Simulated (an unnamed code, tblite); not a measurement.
Cost and result up the ladder for methyldiphenylsulfonium chloride, `C[S+](c1ccccc1)c1ccccc1.[Cl-]` (28 atoms). The state is a singlet with charge 0. Geometry: r2SCAN-D4/def2-SVP.

The unnamed code on 4 threads of Arm Neoverse V2 on a shared host; xTB runs through tblite. Times are rough, summed over both states, and most runs start from the orbitals of an earlier one. PBE0-D4/def2-SVP serves as the yardstick here, not as an exact answer. The other state is a doublet.

The xTB rows come from tblite.

Raw xTB energies of ions are shifted by several eV.

| level | functions | wall time | vertical IE (eV) | difference from PBE0-D4/def2-SVP (eV) |
| --- | --- | --- | --- | --- |
| GFN1-xTB | 96 | - | 13.46 | 5.80 |
| GFN2-xTB | 83 | - | 12.20 | 4.53 |
| PBE-D4/def2-SVP | 283 | 24 s | 7.46 | -0.20 |
| PBE0-D4/def2-SVP | 283 | 61 s | 7.67 | 0.00 |
